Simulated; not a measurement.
Relaxations of different proposals for one formula. [Si(Me)2]+. Multiplicity 2 throughout.

Atoms are numbered as in this geometry, which each start damages in one way:

```xyz
9

Si    -0.0040     0.0024     1.2638
C      0.5968     1.3485     0.0193
H      0.0983     2.2965     0.2186
H      0.4246     1.0984    -1.0289
H      1.6641     1.5272     0.1445
C     -0.6067    -1.3539     0.0356
H      0.2426    -1.8372    -0.4495
H     -1.2455    -0.9486    -0.7502
H     -1.1702    -2.1334     0.5468
```
Charge +1, spin multiplicity 2.

The numbers are results of PBE0/def2-TZVP, unrestricted, not measurements.

```
                                          start  first stationary point                                                                               final structure  point group  ΔE (kcal/mol)
-  --------------------------------------------  ----------------------  --------------------------------------------------------------------------------------------  -----------  -------------
A             positions of Si1 and C2 exchanged                 minimum  lost Si–C, C–H, C–H, C–H; formed Si–H, Si–H, Si–H, C–C (bonds: 1 C–C, 3 C–H, 1 C–Si, 3 H–Si)           Cs           62.2
B  every atom displaced at random, sigma 0.10 A                 minimum                                                                                    same bonds           C2            0.0
C  every atom displaced at random, sigma 0.30 A                 minimum                                                                                    same bonds           C2            0.0
D                all coordinates scaled by 0.88                 minimum                                                                                    same bonds           C2            0.0
E                 bond C2-H3 stretched by 1.4 A                 minimum                                                                                    same bonds           C2            0.0
F                all coordinates scaled by 1.25                 minimum                                                                                    same bonds           C2            0.0
G  every atom displaced at random, sigma 0.20 A                 minimum                                                                                    same bonds           C2            0.0
```

ΔE is the electronic energy of the final structure above the lowest one found. Bonds are judged by distance (1.2 times the sum of covalent radii, 1.32 for bridging hydrogen, 1.5 where pieces are held stiffly; atoms across a flat four-ring of two O, N, S or halogen bridges, and doubly bridged s-block atoms, are not joined). An optimiser finds the nearest stationary point, so a lower structure may exist.
